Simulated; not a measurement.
Computed with an electronic-structure code.

A structure relaxed at PBE0-D4/def2-TZVP, charge 0, multiplicity 1:

```xyz
7

N    -0.710   -0.645   -1.438
C     0.158   -0.778   -0.513
Al    0.365    0.546    0.934
F    -0.702    1.797    0.776
H    -1.254    0.214   -1.319
H     0.773   -1.685   -0.588
H     1.369    0.551    2.149
```

Problem. Give its formula and SMILES.

Solution. CH3AlFN, `N=[CH][AlH][F]`.

Problem. Point group (tolerance 0.08 Å, 0.16 Å for H)?

Solution. Cs.

Problem. Summarise the bond lengths by kind.

Solution. 1 × C–N 1.275 Å; 1 × H–N 1.023 Å; 1 × Al–C 1.972 Å; 1 × C–H 1.099 Å; 1 × Al–F 1.652 Å; 1 × Al–H 1.576 Å.

Wall time of a run on this molecule: PBE0-D4/def2-TZVP vibrational analysis, 2.8 min. It ran on 2 threads of Intel Xeon at 2.5 GHz. Shared host; development build.
